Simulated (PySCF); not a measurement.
Several species in one continuum solvent.

Computed with PySCF at PBE0/pcSseg-1, non-relativistic, each on one gas-phase PBE0-D3(BJ)/def2-SVP geometry that isn't relaxed in the solvent. The solvent is an IEF-PCM continuum (van der Waals radii × 1.2). Only the electrostatic response of the medium enters. Spin–orbit coupling is left out although an atom past zinc is present.

Question: Order them by E(solvent) − E(gas) in acetonitrile (ε = 35.69), most negative first (kcal/mol).
A. `[F:1][CH:2]([F:3])[SiH2:4][CH2:5][GeH3:6]` with F1–C2–Si4–C5 -171°, C2–Si4–C5–Ge6 -60°
B. `[F:1][C@@H:2]1[CH2:3][O:4][B:5]([CH:6]2[CH2:7][CH2:8]2)[O:9]1` with O4–B5–C6–C7 -143°, F1–C2–C3–O4 -102°, C2–C3–O4–B5 -10°, C3–O4–B5–C6 -178°, B5–C6–C7–C8 -108°
C. `[CH2:1]=[CH:2][CH2:3][c:4]1[cH:5][cH:6][c:7]([B:8]([F:9])[F:10])[s:11]1` with C1–C2–C3–C4 -121°, C2–C3–C4–C5 105°
D. `[CH2:1]=[CH:2][C@@H:3]1[CH2:4][O:5][BH:6][O:7][C@@H:8]1[F:9]` with C1–C2–C3–C4 -112°, C2–C3–C4–O5 -174°, C3–C4–O5–B6 24°, C4–O5–B6–O7 0°, O5–B6–O7–C8 5°
E. `[OH:1][B:2]([OH:3])[C:4]1=[CH:5][C@@H:6]([F:7])[CH2:8][CH2:9]1` with H–O1–B2–O3 0°, O1–B2–O3–H 177°, C4–C5–C6–F7 -136°, C5–C6–C8–C9 23°, C6–C8–C9–C4 -23°, B2–C4–C9–C8 -168°
F. `[F:1][C@@H:2]1[CH2:3][C@@H:4]1[B:5]1[O:6][CH2:7][CH2:8][O:9]1` with C3–C4–B5–O6 -16°
G. `[CH3:1][CH2:2][B@@H-:3]1[O:4][C:5]([F:6])=[CH:7][CH:8]=[O+:9]1` with C1–C2–B3–O4 59°
H. `[CH2:1]=[C:2](/[CH:3]=[CH:4]\[F:5])[CH2:6][B:7]([OH:8])[OH:9]` with C1–C2–C3–C4 178°, C1–C2–C6–B7 100°, C2–C6–B7–O8 83°, C6–B7–O8–H 2°, C6–B7–O9–H 178°

Answer: E (-8.3), H (-7.2), F (-6.2), B (-5.4), D (-5.1), G (-4.8), C (-4.5), A (-3.1).

| SMILES | charge | ΔE (kcal/mol) | polarisation term (kcal/mol) | HOMO shift (eV) | dipole gas (D) | dipole solvent (D) | atoms |
| --- | --- | --- | --- | --- | --- | --- | --- |
| OB(O)C1=C[C@@H](F)CC1 | 0 | -8.3 | -9.1 | +0.14 | 1.25 | 1.49 | 17 |
| C=C(/C=C\F)CB(O)O | 0 | -7.2 | -7.8 | +0.07 | 1.83 | 2.33 | 17 |
| F[C@@H]1C[C@@H]1B1OCCO1 | 0 | -6.2 | -7.1 | +0.04 | 1.67 | 2.01 | 17 |
| F[C@@H]1COB(C2CC2)O1 | 0 | -5.4 | -6.1 | +0.02 | 1.60 | 2.04 | 17 |
| C=C[C@@H]1COBO[C@@H]1F | 0 | -5.1 | -5.7 | +0.24 | 2.89 | 3.58 | 17 |
| CC[B@@H-]1OC(F)=CC=[O+]1 | 0 | -4.8 | -5.8 | +0.06 | 3.50 | 4.60 | 17 |
| C=CCc1ccc(B(F)F)s1 | 0 | -4.5 | -5.0 | +0.07 | 3.17 | 3.95 | 18 |
| FC(F)[SiH2][CH2][GeH3] | 0 | -3.1 | -3.5 | +0.11 | 2.24 | 2.65 | 14 |

Over the 8 neutral species the correlation coefficient of ΔE with the squared gas-phase dipole is 0.57. The polarisation term is half the interaction of the solute with the induced surface charges.

Cost: 16 timed runs behind this (PBE0/pcSseg-1 NMR shielding; inputs of 14 to 18 atoms) took 23 s to 1.8 min of wall time each (median 30 s), on one thread of various Arm Neoverse processors. The hosts were shared with other jobs, which can slow a run.
